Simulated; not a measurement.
A set of 12 reactions (redistribution), with CCSD(T)/CBS values in kJ/mol:

```
                                                                                     reaction      ΔE
            `CO[Si](C)(O)Cl` + `[OH][In]([Br])[Br]` → `C[Si](O)(Cl)Br` + `C[O][In]([OH])[Br]`   123.4
                                `CB[SiH2]BC` + `OB([SiH3])Cl` → `CBB([SiH3])Cl` + `CB[SiH2]O`    57.4
                                      `COBCN` + `[SiH3][O][ZnH]` → `COB[SiH3]` + `NC[O][ZnH]`   193.8
                `[BH2][GeH2][CH3]` + `C[SiH](N)[AlH2]` → `[CH3][GeH2][BH][AlH2]` + `C[SiH2]N`     1.5
`C[N](C)[Hf]([F])([F])[F]` + `CC[N](C)[InH2]` → `CC[N](C)[Hf]([F])([F])[F]` + `C[N](C)[InH2]`     1.3
                  `[AlH2][NH][SiH2]Cl` + `CB[SiH](C)F` → `C[SiH](F)[SiH2]Cl` + `CB[NH][AlH2]`   -64.7
                    `S=C[SiH2][SnH3]` + `[OH][GeH2][Br]` → `S=C[SiH2]Br` + `[OH][GeH2][SnH3]`   -15.1
                      `CB(Cl)N([SiH3])[SiH3]` + `C[SeH]` → `CB(Cl)[SeH]` + `CN([SiH3])[SiH3]`    73.3
                            `OC[SiH2][SiH3]` + `FCN[SiH2]F` → `OC[SiH2]F` + `F[SiH2]NC[SiH3]`  -168.2
          `C[SiH]1N=C1N` + `[SiH3][SnH2][CH2]Cl` → `NC1=N[SiH]1[SiH3]` + `[CH3][SnH2][CH2]Cl`    42.3
                            `B[SiH](Cl)Br` + `[NH2][Sn][OH]` → `B[SiH](N)Cl` + `[OH][Sn][Br]`   -68.4
                  `[CH3][AlH][SiH](C)S` + `BOC[SiH3]` → `[CH3][AlH][O]C[SiH3]` + `B[SiH](C)S`    29.4
```

Isolated molecules relaxed with PBE0-D4/def2-TZVP; ΔE leaves out vibrations. CCSD(T)/CBS is the MP2 limit (def2-TZVPP, def2-QZVPP) plus CCSD(T) − MP2 in def2-TZVPP, frozen cores. Functionals use def2-TZVPP. B3LYP here is the variant with VWN-RPA as its local correlation; programs differ in this. def2 core potentials past Kr. For Br, Ge, Hf, In, Se, Sn outer-core shells are correlated without core-valence functions, which leaves a few kJ/mol of doubt a bond. Scalar relativity is left out up to krypton. One conformer a species, not always the lowest. Close contacts that the SMILES don't draw, and that count in the energies: H···Al 1.95 Å in `CB[NH][AlH2]`; Br···B 2.50 Å in `B[SiH](Cl)Br`; Cl···B 2.18 Å in `B[SiH](N)Cl`.

Problem. Give the mean, mean absolute and largest difference (level minus CCSD(T)/CBS, kJ/mol) for: PBE-D4, PBE0-D4, B3LYP-D4, PBE, r2SCAN, B3LYP, HF/def2-TZVPP, SCS-MP2/def2-TZVPP, CCSD/def2-TZVPP, MP2/def2-QZVPP, SCS-MP2/def2-QZVPP, HF/CBS(def2), MP2/CBS(def2), CCSD/CBS(def2). (An estimate is asked.)

Solution. The calculation gave: 
| level | mean | mean absolute | largest |
| --- | --- | --- | --- |
| PBE-D4 | -0.8 | 11.9 | -33.7 |
| PBE0-D4 | 1.0 | 8.1 | 22.3 |
| B3LYP-D4 | 0.5 | 3.8 | 9.8 |
| PBE | -1.0 | 12.3 | 33.8 |
| r2SCAN | -0.4 | 5.6 | 15.0 |
| B3LYP | 0.2 | 4.6 | 14.9 |
| HF/def2-TZVPP | 5.1 | 11.1 | 33.6 |
| SCS-MP2/def2-TZVPP | 0.9 | 3.2 | 8.4 |
| CCSD/def2-TZVPP | 1.9 | 2.7 | 8.8 |
| MP2/def2-QZVPP | -0.2 | 3.0 | -12.4 |
| SCS-MP2/def2-QZVPP | 0.1 | 3.5 | 11.5 |
| HF/CBS(def2) | 4.8 | 11.5 | 33.5 |
| MP2/CBS(def2) | -0.7 | 3.5 | -14.3 |
| CCSD/CBS(def2) | 0.5 | 2.5 | 5.9 |

The largest T1 diagnostic in the set is 0.017, for `[NH2][Sn][OH]` (customary mark 0.02).

CCSD(T)/CBS is a level of theory with its own doubt, and the functionals carry their triple-zeta basis error, so these figures describe this set and don't rank the functionals.

Wall-clock times of runs on species here (4 to 16 atoms): PBE-D4/def2-TZVPP single point (48 runs), 0.95 to 11 s each on 2 to 8 threads, plus one NVIDIA H100 GPU for 4 of the runs; PBE0-D4/def2-TZVPP single point (48 runs), 0.95 to 25 s each on 2 to 8 threads, plus one NVIDIA H100 GPU for 4 of the runs; B3LYP-D4/def2-TZVPP single point (48 runs), 1.2 to 25 s each on 2 to 8 threads, plus one NVIDIA H100 GPU for 4 of the runs; PBE0-D4/def2-TZVP relaxation (48 runs), 8.5 s to 1.8 min each on 2 to 8 threads, plus one NVIDIA H100 GPU for 5 of the runs; CCSD(T)/def2-TZVPP single point (46 runs), 3.9 s to 17 min each on 2 to 8 threads, plus one NVIDIA H100 GPU for 5 of the runs; PBE0-D4/def2-TZVP vibrational analysis (30 runs), 26 s to 5.8 min each on 2 to 8 threads, plus one NVIDIA H100 GPU for 3 of the runs. They ran on various AMD EPYC, Arm Neoverse and Intel Xeon processors (where recorded). Some hosts and some GPUs were shared, so the times are rough. The program was a development build.
